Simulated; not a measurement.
Reactions of `[SiH3][CH2][AlH][CH2]Cl`.

Isolated molecules relaxed with PBE0-D4/def2-TZVP; ΔE leaves out vibrations. CCSD(T)/CBS adds triple-zeta CCSD(T) − MP2 to the extrapolated MP2 energy (def2 sets, frozen cores). This one scheme is used for every species. Functionals use def2-TZVPP. Triplets are unrestricted, without spin–orbit coupling. def2 core potentials past Kr. For Te outer-core shells are correlated without core-valence functions, which leaves a few kJ/mol of doubt a bond. Each species was taken in one conformer, which may not be the lowest. Close contacts that the SMILES don't draw, and that count in the energies: Cl···Al 2.48 Å in `[SiH3][CH2][AlH][CH2]Cl`; Cl···Al 2.55 Å in `C[O][AlH][CH2]Cl`.

```json
{"reaction": "`[SiH3][CH2][AlH][CH2]Cl` → `[SiH3][CH2][AlH][Cl]` + `[CH2]` (triplet)", "PBE-D4 (kcal/mol)": "63.4", "CCSD(T)/CBS(def2) (kcal/mol)": "59.0"}
{"reaction": "`[SiH3][CH2][AlH][CH2]Cl` → `C[SiH2][Al]([CH3])[Cl]`", "PBE-D4 (kcal/mol)": "-53.5", "CCSD(T)/CBS(def2) (kcal/mol)": "-53.0"}
{"reaction": "`[SiH3][CH2][AlH][CH2]Cl` + `COB(C)S` → `C[O][AlH][CH2]Cl` + `CB(S)C[SiH3]`", "PBE-D4 (kcal/mol)": "-0.4", "CCSD(T)/CBS(def2) (kcal/mol)": "-1.1"}
{"reaction": "`[SiH3][CH2][AlH][CH2]Cl` + H₂ → `[AlH2][CH2][SiH3]` + `CCl`", "PBE-D4 (kcal/mol)": "-0.2", "CCSD(T)/CBS(def2) (kcal/mol)": "-1.4"}
{"reaction": "`[SiH3][CH2][AlH][CH2]Cl` + `OB(O)O` → `OB(O)OC[SiH3]` + `[AlH2][CH2]Cl`", "PBE-D4 (kcal/mol)": "38.3", "CCSD(T)/CBS(def2) (kcal/mol)": "38.9"}
{"reaction": "`[SiH3][CH2][AlH][CH2]Cl` + Cl₂ → `[SiH3][CH2][AlH][Cl]` + `ClCCl`", "PBE-D4 (kcal/mol)": "-58.6", "CCSD(T)/CBS(def2) (kcal/mol)": "-62.6"}
{"reaction": "`[SiH3][CH2][AlH][CH2]Cl` + NH₃ → `[NH2][AlH][CH2][SiH3]` + `CCl`", "PBE-D4 (kcal/mol)": "-19.4", "CCSD(T)/CBS(def2) (kcal/mol)": "-21.2"}
{"reaction": "`[SiH3][CH2][AlH][CH2]Cl` + `NC1=C[SiH2]1` → `[AlH2][CH2][SiH3]` + `NC1=C(CCl)[SiH2]1`", "PBE-D4 (kcal/mol)": "6.8", "CCSD(T)/CBS(def2) (kcal/mol)": "7.2"}
{"reaction": "`[SiH3][CH2][AlH][CH2]Cl` + H–F → `[F][AlH][CH2][SiH3]` + `CCl`", "PBE-D4 (kcal/mol)": "-40.9", "CCSD(T)/CBS(def2) (kcal/mol)": "-43.2"}
{"reaction": "`[SiH3][CH2][AlH][CH2]Cl` + H₂Te → `ClC[TeH]` + `[AlH2][CH2][SiH3]`", "PBE-D4 (kcal/mol)": "15.0", "CCSD(T)/CBS(def2) (kcal/mol)": "13.7"}
```

Largest T1 diagnostic: 0.013, for `NC1=C[SiH2]1`.

Wall-clock times of runs on species here (2 to 14 atoms): PBE-D4/def2-TZVPP single point (23 runs), 0.1 to 7 s each on 2 to 4 threads, plus one NVIDIA H100 GPU for one of the runs; PBE0-D4/def2-TZVPP single point (23 runs), 0.05 to 8.5 s each on 2 to 4 threads, plus one NVIDIA H100 GPU for one of the runs; CCSD(T)/def2-TZVPP single point (23 runs), 0.1 s to 15 min each on 2 to 4 threads, plus one NVIDIA H100 GPU for 2 of the runs; PBE0-D4/def2-TZVP vibrational analysis (16 runs), 0.15 s to 5.2 min each on 2 to 4 threads. They ran on various AMD EPYC, Arm Neoverse and Intel Xeon processors (where recorded). Some hosts and some GPUs were shared, so the times are rough. The program was a development build.
